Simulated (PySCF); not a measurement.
**Removing the step error of a finite difference**

System: BeBrI, singlet, at a GFN2-xTB geometry (such geometries of metal compounds can be far from the true shape) (core potentials on I), atoms displaced at random by about 0.08 Å a coordinate. Level: R2SCAN/def2-SVP, gradient in PySCF. Sums are taken with unrounded values, so a last digit can differ.

Central differences of the energy along z of atom 2 gave a gradient component of 0.088386 Eh/bohr at step 0.05 and 0.093007 Eh/bohr at step 0.2 (atomic units).

Task: Extrapolate to zero step.

Result: The leading error of a symmetric difference goes as h², so A(h) = A0 + c h². Then c = (0.093007 - (0.088386))/(0.2² - 0.05²) = 0.123 (atomic units) and A0 = 0.088386 - c × 0.05² = 0.088078 Eh/bohr. The analytic value from the same program and level (with grid response) is 0.088079 Eh/bohr: the smaller step missed it by 0.000307, the extrapolation by -0.000001.
